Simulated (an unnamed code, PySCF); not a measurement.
Zn(OMe)(NH2) (CH5NOZn), SMILES C[O][Zn][NH2]. Atoms are numbered in the order given.

```xyz
9

Zn     0.2503     0.2172     0.4920
O      1.4061    -0.4500    -0.6733
C      1.1124    -1.1359    -1.8402
H      0.5290    -0.5411    -2.5755
H      2.0517    -1.4231    -2.3505
H      0.5474    -2.0786    -1.6764
N     -0.6906     0.9902     1.8343
H     -1.2595     0.3691     2.4051
H     -1.2771     1.7815     1.5794
```
Charge 0, spin multiplicity 1.

The structure is a stationary point at PBE0-D3(BJ)/def2-SVP. The structure was generated by enumeration; whether it is a known compound was not checked. One conformer was computed; it need not be the lowest.

Two levels are set side by side: PBE-D3(BJ)/def2-SVP (unnamed code) and PBE0-D3(BJ)/def2-SVP (unnamed code). Each level has its own optimised geometry; the coordinates shown are those of the second. Frequencies come from the Hessian of PySCF at each geometry. Differences are taken from unrounded values.

```
quantity                            PBE0-D3(BJ)
----------------------------------  -----------
mean bond length (Å)                      1.292
bond Zn1–O2 (Å)                           1.772
bond Zn1–N7 (Å)                           1.812
bond O2–C3 (Å)                            1.385
bond C3–H4 (Å)                            1.111
bond C3–H5 (Å)                            1.107
bond C3–H6 (Å)                            1.111
bond N7–H8 (Å)                            1.017
bond N7–H9 (Å)                            1.017
highest harmonic wavenumber (cm⁻¹)         3659
mean harmonic wavenumber (cm⁻¹)            1378
zero-point energy (kcal/mol)              41.36
```

Task: What does PBE-D3(BJ) give, and how far is it from PBE0-D3(BJ)? (The exact figures need the calculation; the answer reports its results.)

Result: 
```tsv
quantity	PBE-D3(BJ)	PBE-D3(BJ) minus PBE0-D3(BJ)
mean bond length (Å)	1.304	0.012
bond Zn1–O2 (Å)	1.786	0.014
bond Zn1–N7 (Å)	1.829	0.016
bond O2–C3 (Å)	1.401	0.016
bond C3–H4 (Å)	1.120	0.009
bond C3–H5 (Å)	1.116	0.009
bond C3–H6 (Å)	1.120	0.009
bond N7–H8 (Å)	1.030	0.012
bond N7–H9 (Å)	1.030	0.012
highest harmonic wavenumber (cm⁻¹)	3496	-163
mean harmonic wavenumber (cm⁻¹)	1333	-45
zero-point energy (kcal/mol)	40.01	-1.34
```

GGA bonds tend to be longer and softer than those of functionals with exact exchange. Differences between two approximate levels are no errors against the true value.
